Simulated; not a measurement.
Total energies of Mg(vinyl)2 (C₄H₆Mg) from the program at PBE-D4/def2-TZVP, gas phase (1 Eh = 27.2114 eV = 2625.5 kJ/mol). The reference geometry is relaxed at PBE0-D4/def2-SVP.

| state | geometry | energy (Eh) |
| --- | --- | --- |
| charge 0 singlet | reference | -355.75348 |
| charge 1 doublet | reference | -355.45010 |
| free Mg atom (singlet) | – | -199.94297 |
| free C atom (triplet) | – | -37.79597 |
| free H atom (doublet) | – | -0.49962 |

Work out the vertical ionisation energy to the doublet.

E(charge 1 doublet) − E(charge 0 singlet) = -355.45010 − (-355.75348) = 0.30338 Eh = 8.26 eV. For comparison, −ε of the highest occupied level is 5.56 eV at this level, 2.70 eV less.

What is the binding energy per atom against free atoms?

Atoms: 1 × (-199.94297) + 4 × (-37.79597) + 6 × (-0.49962) = -354.12457 Eh. Binding: -354.12457 − (-355.75348) = 1.62891 Eh = 44.32 eV, or 4.03 eV for each of 11 atoms (no zero-point energy, no counterpoise term).

Of two timed runs behind this (PBE-D4/def2-TZVP single point; inputs of 11 atoms), the shorter took 1.8 s of wall time and the longer 4.1 s, on 4 threads of AMD EPYC 7R43. The hosts were shared, and the program was a development build.
